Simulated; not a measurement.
Coulomb parameter of the 5f shell of neutral neptunium in the model configuration [Rn] 5f4.5 6d1 7s1.5, as a second difference U = [E(n + 0.25) + E(n - 0.25) - 2 E(n)] / (0.25)^2 with all orbitals relaxed. "Bare": the charge of the atom changes with n. "Screened": the 7s shell takes up the change at fixed total charge, which measures U(5f,5f) + U(7s,7s) - 2 U(5f,7s). Method: scalar-relativistic Kohn-Sham, LDA (Slater exchange, Perdew-Wang correlation), spin-unpolarised, spherical densities, finite nucleus; Fermi nuclear charge, rms radius 5.7436 fm; computed with a radial shooting solver on a logarithmic mesh with Libxc functionals.

case                     configuration  E - E(n) (eV)
start             [Rn] 5f4.5 6d1 7s1.5          0.000
bare +0.25       [Rn] 5f4.75 6d1 7s1.5         -0.394
bare -0.25       [Rn] 5f4.25 6d1 7s1.5          0.937
screened +0.25  [Rn] 5f4.75 6d1 7s1.25          0.457
screened -0.25  [Rn] 5f4.25 6d1 7s1.75         -0.284

U(bare) = 8.683 eV, U(screened by 7s) = 2.758 eV, against the Slater integral F0(5f,5f) = 17.168 eV with frozen orbitals. The step up makes a negative ion, whose loosely bound charge lowers the bare value.

Run times: 5 timed runs behind this needed 0.25 to 0.48 s of wall time each (median 0.26 s), on one thread (processor not recorded).
